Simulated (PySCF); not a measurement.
**A computed series M(Cp)(SH)2**

Computed with PySCF 2.14.0, PBE0, def2-SVP on the ligands, density fitting, scalar-relativistic core potentials, no spin-orbit coupling, vacuum. Each member is relaxed from one template within its symmetry. Distances are means of the shortest metal–ligand contacts, charges and spins Mulliken's; removal energies are rigid, with the ligand's formal charge and no counterpoise, so too large; for an anion taken off a cation in vacuum most of it is the attraction of opposite charges, and multiply charged cations can part far more cheaply with an electron moved from ligand to metal. lcecp potentials hold a fixed number of 4f electrons in the core, out of states, spins and gaps. Ligands: Cp cyclopentadienyl.

Question: Order these by the M–Cp distance, lowest first.
A. Eu, lcecp-1-SVP with ECP52
B. Nd, lcecp-1-SVP with ECP49
C. Dy, lcecp-1-SVP with ECP55

Answer: C (2.633), A (2.674), B (2.704).

Question: What else do they give?

Answer: 
| metal | basis on the metal | point group | M–Cp (Å) | M–SH (Å) | charge on M (e) | dipole (D) | removal of one Cp (eV) | unstable modes (below −25 cm⁻¹) |
| --- | --- | --- | --- | --- | --- | --- | --- | --- |
| Nd | lcecp-1-SVP with ECP49 | C1, nearly Cs | 2.704 | 2.672 | 0.86 | 1.29 | 9.06 | not given |
| Eu | lcecp-1-SVP with ECP52 | C1 | 2.674 | 2.643 | 0.84 | 1.34 | 9.23 | not given |
| Dy | lcecp-1-SVP with ECP55 | C1, nearly Cs | 2.633 | 2.604 | 0.82 | 1.45 | 9.40 | not given |

From Nd to Dy the M–Cp distance shrinks by 0.07 Å, the lanthanide contraction, and the energy to remove one Cp rises by 0.34 eV.

One start shape was tried for each, so a minimum needn't be the lowest isomer.

Cost: 9 timed runs behind this (inputs of 15 atoms) took 0.7 s to 7.8 min of wall time each (median 53 s), on 4 threads of various Arm Neoverse and Intel Xeon processors. The hosts were shared with other jobs, which can slow a run.
